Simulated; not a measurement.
A set of 12 reactions (substitution), with CCSD(T)/CBS values in kJ/mol:

| reaction | ΔE |
| --- | --- |
| `CCNC(C)(C)C` + `CCN` → `CCNCC` + `CC(C)(C)N` | -13.0 |
| `NC(S)CS` + `NBO` → `OBNCS` + `NCS` | 50.1 |
| `CCCCC(O)CC` + HBr → `CCCBr` + `CCC(C)O` | 3.9 |
| `C[B]([GaH2])CO` + `NBCl` → `OCNBCl` + `C[BH][GaH2]` | 72.5 |
| `CSCS` + `O[SiH2]S` → `SCO[SiH2]S` + CH₃SH | 46.6 |
| `[SiH3]/C=C\CCl` + H–F → `F/C=C/[SiH3]` + `CCl` | 38.8 |
| `FC(S)[TeH]` + NH₃ → `NC(F)S` + H₂Te | 2.4 |
| `C=C(C)C(C)C` + `[OH][Sn][OH]` → `CC(C)[O][Sn][OH]` + `C=CC` | 53.1 |
| `CC=C=CN` + `CBO` → `CBOC` + `C=C=CN` | 59.9 |
| `B[CH2][GeH2][F]` + `[NH2][GeH3]` → `BC[NH][GeH3]` + `[F][GeH3]` | 108.6 |
| `CSP` + `OC1(F)C=C1` → `COC1(F)C=C1` + `PS` | 35.9 |
| `[CH3][GeH]([Cl])[I]` + `O[SiH](F)[TeH]` → `C[Te][SiH](O)F` + `[Cl][GeH2][I]` | 44.9 |

Program: an electronic-structure code. Geometries: PBE0-D4/def2-TZVP. ΔE: electronic, gas phase. CCSD(T)/CBS adds triple-zeta CCSD(T) − MP2 to the extrapolated MP2 energy (def2 sets, frozen cores). This one scheme is used for every species. Double bonds are as drawn, so ΔE can hold a change between cis and trans. Functionals use def2-TZVPP. B3LYP here is the variant with VWN-RPA as its local correlation; programs differ in this. def2 core potentials past Kr. For Br, Ga, Ge, I, Sn, Te outer-core shells are correlated without core-valence functions, which leaves a few kJ/mol of doubt a bond. Scalar relativity is left out up to krypton. One conformer a species, not always the lowest. Close contacts that the SMILES don't draw, and that count in the energies: O···Ga 2.33 Å in `C[B]([GaH2])CO`.

(1) Give the mean, mean absolute and largest difference (level minus CCSD(T)/CBS, kJ/mol) for: PBE0-D4, B3LYP-D4, ωB97X-V, r2SCAN, PBE0, B3LYP, HF/def2-TZVPP, MP2/def2-TZVPP, CCSD(T)/def2-TZVPP, HF/def2-QZVPP, MP2/def2-QZVPP, HF/CBS(def2), MP2/CBS(def2), CCSD/CBS(def2). (Best estimate.)

The largest T1 diagnostic in the set is 0.018, for `[OH][Sn][OH]` (customary mark 0.02).

CCSD(T)/CBS is a level of theory with its own doubt, and the functionals carry their triple-zeta basis error, so these figures describe this set and don't rank the functionals.

Answers

(1) The program gave:
| level | mean | mean absolute | largest |
| --- | --- | --- | --- |
| PBE0-D4 | -4.0 | 4.5 | -13.9 |
| B3LYP-D4 | -6.9 | 7.0 | -14.8 |
| ωB97X-V | -5.9 | 6.5 | -19.1 |
| r2SCAN | -5.3 | 6.2 | -21.6 |
| PBE0 | -5.8 | 6.2 | -17.6 |
| B3LYP | -10.1 | 10.1 | -26.9 |
| HF/def2-TZVPP | -11.8 | 13.4 | -30.5 |
| MP2/def2-TZVPP | 3.0 | 3.1 | 7.4 |
| CCSD(T)/def2-TZVPP | -2.1 | 3.2 | -9.3 |
| HF/def2-QZVPP | -12.0 | 13.2 | -30.1 |
| MP2/def2-QZVPP | 4.1 | 4.2 | 8.2 |
| HF/CBS(def2) | -12.1 | 13.2 | -30.1 |
| MP2/CBS(def2) | 5.1 | 5.4 | 9.9 |
| CCSD/CBS(def2) | -0.9 | 1.5 | -3.8 |

Wall times of runs on species here (2 to 24 atoms): PBE0-D4/def2-TZVPP single point (48 runs), 0.15 to 13 s each on 2 to 4 threads, plus one NVIDIA H100 GPU for 5 of the runs; wB97X-V/def2-TZVPP single point (48 runs), 0.4 to 14 s each on 2 to 4 threads, plus one NVIDIA H100 GPU for 5 of the runs; PBE0-D4/def2-TZVP relaxation (48 runs), 0.76 s to 2.9 min each on 2 to 4 threads, plus one NVIDIA H100 GPU for 5 of the runs; PBE0-D4/def2-TZVP vibrational analysis (37 runs), 1.2 s to 5.1 min each on 2 to 4 threads, plus one NVIDIA H100 GPU for one of the runs. They ran on various AMD EPYC, Arm Neoverse and Intel Xeon processors (where recorded). Some hosts and some GPUs were shared with other jobs. The program was a development build.
